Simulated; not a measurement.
Series MnX2(chelate) tetrahedral: gap (eV) at several levels, gas phase, relaxed structures. HOMO and LUMO are taken over both spins. Names give formal oxidation states. The structures are stationary points that may keep the symmetry of their start.

```json
{"species": "Mn(dadMe)Br2 (C4H8Br2MnN2)", "state": "sextet", "geometry": "PBE-D4/def2-SVP", "PBE-D4/def2-SVP": "0.67", "PBE-D4/def2-TZVP": "0.69", "r2SCAN-D4/def2-TZVP": "1.05", "PBE0-D4/def2-SVP": "2.51", "PBE0-D4/def2-TZVP": "2.60"}
{"species": "Mn(bpy)Cl2 (C10H8Cl2MnN2)", "state": "sextet", "geometry": "PBE-D4/def2-SVP", "PBE-D4/def2-SVP": "0.73", "PBE-D4/def2-TZVP": "0.80", "r2SCAN-D4/def2-TZVP": "1.18", "PBE0-D4/def2-SVP": "2.80", "PBE0-D4/def2-TZVP": "3.00"}
{"species": "Mn(bpy)Br2 (C10H8Br2MnN2)", "state": "sextet", "geometry": "PBE-D4/def2-SVP", "PBE-D4/def2-SVP": "0.82", "PBE-D4/def2-TZVP": "0.91", "r2SCAN-D4/def2-TZVP": "1.31", "PBE0-D4/def2-SVP": "2.86", "PBE0-D4/def2-TZVP": "3.04"}
```

Over the 3 species that have every level, the mean is 0.74 at PBE-D4/def2-SVP, 0.80 at PBE-D4/def2-TZVP, 1.18 at r2SCAN-D4/def2-TZVP, 2.72 at PBE0-D4/def2-SVP, 2.88 at PBE0-D4/def2-TZVP. Orbital gaps grow with the share of exact exchange and aren't one observable across functionals.

Cost: 26 timed runs behind this (inputs of 17 to 23 atoms) took 3.5 to 81 s of wall time each (median 10 s), on 2 to 4 threads of AMD EPYC 7R13 or Arm Neoverse V2, plus one NVIDIA H100 GPU for 18 of the runs. The hosts and some GPUs were shared with other jobs. The program was a development build.
